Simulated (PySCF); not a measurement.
A PySCF script (with the pyscf-properties extension) for the NMR shieldings of `C=C(C)[C@@H]1C[AsH]BN1`, C5H11AsBN, on a GFN2-xTB geometry:

```python
import basis_set_exchange as bse
import numpy as np
from pyscf import gto, dft
from pyscf.prop import nmr

atoms = """
C    -1.510757    0.440746   -1.289961
C    -1.180215   -0.088523   -0.122332
C    -2.193749   -0.462898    0.914935
C     0.260523   -0.313882    0.271865
C     0.827264    0.925483    0.975229
As    2.805120    0.976055    0.708883
B     2.410746   -0.166517   -0.925156
N     1.112199   -0.612553   -0.868998
H    -0.769322    0.721301   -2.020038
H    -2.536817    0.622645   -1.560368
H    -2.153523   -1.533973    1.114995
H    -1.984989    0.056499    1.849784
H    -3.197917   -0.206009    0.588560
H     0.306056   -1.169258    0.967364
H     0.539467    0.944939    2.027713
H     0.416477    1.824849    0.504075
H     3.064056   -0.262580    1.556680
H     3.100475   -0.466609   -1.823792
H     0.675103   -1.220463   -1.547288
"""
names = dict.fromkeys(["C", "As", "B", "N", "H"], "pcSseg-1")
basis = {el: gto.basis.parse(bse.get_basis(n, elements=[el], fmt="nwchem")) for el, n in names.items()}
mol = gto.M(atom=atoms, basis=basis, charge=0, verbose=0)
mf = dft.RKS(mol, xc="PBE0")
mf.grids.level = 2
mf.grids.alignment = dft.numint.BLKSIZE   # the property module wants whole blocks of grid points
mf.conv_tol = 1e-9
mf.kernel()

calc = nmr.RKS(mf)   # GIAO
C = mf.mo_coeff
Co = C[:, mf.mo_occ > 0]
resp = mf.gen_response(singlet=True, hermi=2)
def vind(x):   # induced exchange potential for any number of trial vectors
    d = np.einsum("pi,xij,qj->xpq", C, 2 * x.reshape(-1, C.shape[1], Co.shape[1]), Co, optimize=True)
    return np.einsum("xpq,pi,qj->xij", resp(d - d.transpose(0, 2, 1)), C, Co, optimize=True).ravel()
mo1, _ = nmr.rhf.solve_mo1(calc, with_cphf=vind)
sigma = calc.kernel(mo1)
for i, s in enumerate(sigma):   # ppm
    w = np.linalg.eigvalsh((s + s.T) / 2)
    print("%2d %-2s iso %8.1f  s11 %8.1f  s22 %8.1f  s33 %8.1f" % (i, mol.atom_pure_symbol(i), w.mean(), *w))
```

Q: What does it print?

A: 
```
 0 C  iso     73.7  s11    -32.3  s22     92.3  s33    161.0
 1 C  iso     23.8  s11   -102.0  s22     19.4  s33    154.1
 2 C  iso    160.7  s11    143.0  s22    152.8  s33    186.5
 3 C  iso    113.7  s11     83.6  s22    116.0  s33    141.4
 4 C  iso    153.5  s11    127.1  s22    150.1  s33    183.4
 5 As iso   1652.3  s11   1425.7  s22   1659.5  s33   1871.8
 6 B  iso     53.5  s11     14.4  s22     36.0  s33    110.1
 7 N  iso     89.3  s11    -10.6  s22    128.8  s33    149.6
 8 H  iso     26.3  s11     23.1  s22     24.1  s33     31.6
 9 H  iso     26.5  s11     24.1  s22     25.1  s33     30.3
10 H  iso     29.7  s11     25.8  s22     27.9  s33     35.4
11 H  iso     29.6  s11     24.8  s22     29.9  s33     34.2
12 H  iso     29.7  s11     25.6  s22     28.1  s33     35.5
13 H  iso     27.6  s11     23.6  s22     26.6  s33     32.6
14 H  iso     29.3  s11     23.6  s22     29.3  s33     35.2
15 H  iso     30.6  s11     24.3  s22     30.5  s33     37.0
16 H  iso     28.8  s11     22.0  s22     24.9  s33     39.5
17 H  iso     25.8  s11     24.8  s22     25.3  s33     27.5
18 H  iso     26.4  s11     21.0  s22     26.2  s33     31.9
```

These numbers come from an equivalent density-fitted implementation of the same equations, which agrees with the script to about 0.01 ppm for H and up to a few tenths of a ppm for heavy atoms, so last digits may differ.

Relativistic effects, spin–orbit coupling among them, are left out; they matter for As and for the light atoms bonded to it.

Size and cost of the density-fitted run: 215 basis functions, 35 s wall time on 1 thread of an Arm Neoverse V2, shared host; peak memory 1 GiB.
